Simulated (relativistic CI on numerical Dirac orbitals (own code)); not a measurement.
## Calculated levels, Hs XV

These numbers are calculated, not measured: Dirac-Coulomb-Breit CI, KLI orbitals optimised for each configuration, model QED (radiative potential, 1s self-energy scaled to tabulated hydrogen-like ionisation energies), unscaled Slater integrals (own radial code, finite nucleus).

Configuration list (outside the closed core [Xe] 4f14 5d10): 5f⁸6s²6p⁶, 5f¹⁰6s²6p⁴, 5f⁹6s²6p⁵, 5f¹⁰6p⁶, 5f⁹6s6p⁶, 5f¹⁰6s6p⁵, 5f⁷6s²6p⁶6d, 5f⁸6s6p⁶7s, 5f⁶6s²6p⁶7s², 5f⁸6p⁶7s². Levels of other configurations are missing.

```csv
No.,Configuration,Term,J,E (cm⁻¹),%,Next component (%),Landé g,Lifetime (s)
41,5f¹⁰6s²6p⁴,⁵G,6,60966.6,23,15 ⁵I,1.186,1.47e-03
42,5f¹⁰6s²6p⁴,³G,5,63405.8,23,14 ⁵G,1.200,2.06e-03
43,5f¹⁰6s²6p⁴,⁷H,8,63939.8,26,25 ⁵I,1.198,8.19e-04
44,5f¹⁰6s²6p⁴,³D,2,64711.6,17,12 ³P,1.106,5.41e-03
45,5f¹⁰6s²6p⁴,³G,5,64718.4,17,17 ³H,1.157,1.63e-03
46,5f¹⁰6s²6p⁴,⁵I,7,65420.7,22,16 ⁵K,1.139,6.50e-04
47,5f¹⁰6s²6p⁴,⁵D,3,65946.4,17,16 ³D,1.384,6.61e-03
48,5f¹⁰6s²6p⁴,³P,1,66037.8,28,27 ⁵D,1.737,1.24e-03
49,5f¹⁰6s²6p⁴,³K,8,66137.8,23,18 ⁵I,1.118,7.72e-04
50,5f¹⁰6s²6p⁴,³F,4,66308.5,14,12 ³H,1.175,1.85e-03
51,5f¹⁰6s²6p⁴,³H,6,67027.0,17,14 ³I,1.104,8.31e-04
52,5f¹⁰6s²6p⁴,⁵D,2,67256.7,24,21 ³D,1.282,1.86e-03
53,5f¹⁰6s²6p⁴,⁵G,6,67783.8,20,16 ⁷G,1.201,1.21e-03
54,5f¹⁰6s²6p⁴,³G,3,68004.3,16,14 ⁵F,1.122,1.17e-03
55,5f¹⁰6s²6p⁴,³G,5,68202.5,20,19 ⁵F,1.192,1.44e-03
56,5f¹⁰6s²6p⁴,⁵M,11,68243.2,59,29 ³N,1.140,6.65e-03
57,5f¹⁰6s²6p⁴,³P,0,68485.6,45,33 ⁵D,,5.40e+00
58,5f¹⁰6s²6p⁴,⁵H,7,68701.1,22,14 ⁷G,1.184,1.03e-03
59,5f¹⁰6s²6p⁴,³P,2,68823.0,16,13 ⁵D,1.237,2.54e-03
60,5f¹⁰6s²6p⁴,³F,4,70209.2,17,12 ⁵G,1.108,1.16e-03
61,5f¹⁰6s²6p⁴,³P,1,70441.1,24,21 ³D,1.129,3.03e-02
62,5f¹⁰6s²6p⁴,³K,7,70951.7,17,17 ³I,1.108,6.11e-04
63,5f¹⁰6s²6p⁴,⁵F,3,71605.0,15,12 ⁵P,1.174,1.23e-03
64,5f¹⁰6s²6p⁴,³D,3,72403.5,15,14 ³F,1.154,8.06e-04
65,5f¹⁰6s²6p⁴,³M,10,72480.9,44,31 ⁵L,1.123,2.70e-03
66,5f¹⁰6s²6p⁴,⁵F,4,72908.2,12,12 ⁵D,1.129,1.19e-03
67,5f¹⁰6s²6p⁴,³F,4,73512.1,23,13 ³G,1.186,1.13e-03
68,5f¹⁰6s²6p⁴,⁵G,5,73627.8,23,15 ⁵H,1.157,7.76e-04
69,5f¹⁰6s²6p⁴,³I,6,74433.2,17,14 ⁵I,1.110,8.23e-04
70,5f¹⁰6s²6p⁴,³D,2,74607.7,15,15 ³F,1.051,1.15e-03
71,5f¹⁰6s²6p⁴,⁵G,6,75201.1,23,17 ³H,1.173,1.14e-03
72,5f¹⁰6s²6p⁴,³F,3,75623.5,16,14 ³G,1.195,1.05e-03
73,5f¹⁰6s²6p⁴,⁵F,5,75987.8,17,15 ³H,1.160,1.10e-03
74,5f¹⁰6s²6p⁴,³L,9,76380.6,32,29 ⁵K,1.117,2.73e-03
75,5f¹⁰6s²6p⁴,⁵N,12,76713.2,64,33 ³O,1.132,3.86e-01
76,5f¹⁰6s²6p⁴,⁵P,1,77498.1,15,15 ⁵D,1.539,1.04e-03
77,5f¹⁰6s²6p⁴,⁵G,4,77739.7,13,12 ³F,1.175,1.06e-03
78,5f¹⁰6s²6p⁴,³K,8,78211.0,29,14 ³L,1.096,1.01e-03
79,5f¹⁰6s²6p⁴,³H,6,78264.2,26,21 ⁵G,1.207,1.32e-03
80,5f¹⁰6s²6p⁴,³F,2,78951.5,24,14 ⁵F,1.012,1.53e-03
81,5f¹⁰6s²6p⁴,³F,3,79350.2,14,13 ³D,1.036,1.03e-03
82,5f¹⁰6s²6p⁴,⁵K,8,79957.8,21,20 ³K,1.099,1.57e-03
83,5f¹⁰6s²6p⁴,⁵I,7,79958.3,22,16 ³I,1.118,8.99e-04
84,5f¹⁰6s²6p⁴,³L,9,80097.3,43,16 ⁵K,1.103,2.40e-03
85,5f¹⁰6s²6p⁴,³G,5,80201.0,24,18 ⁵F,1.195,1.05e-03
```

Energies count from the lowest computed level; lifetimes are radiative, by E1, M1, E2, M2 decay to levels of this space only.

The mean weight of the leading LS term, summed over parents, in these 45 levels is 23 %, and that of the leading jj configuration (from the same eigenvectors) 78 %, so jj coupling describes them better and the LS labels are nominal.

At this charge energies of transitions that change n are usually good to better than 1 %, and those within a shell (Δn = 0) to a few per cent. Terms inside the open d or f shell come out 10 to 20 % too wide with unscaled integrals. Levels and lines within the n = 5 or 6 shells can be off by up to 10 % or somewhat more, and those that change n by about 2 %, since core polarisation is missing. The computed lowest level isn't the tabulated ground level, which NIST ASD gives as 5f8 7F6.

LS names give the leading component of a level, which can be under half, so a name can repeat, a term be missing and a line seem to break the LS rules.

Timing: the run behind this needed 14 s of wall time on one thread (processor not recorded).
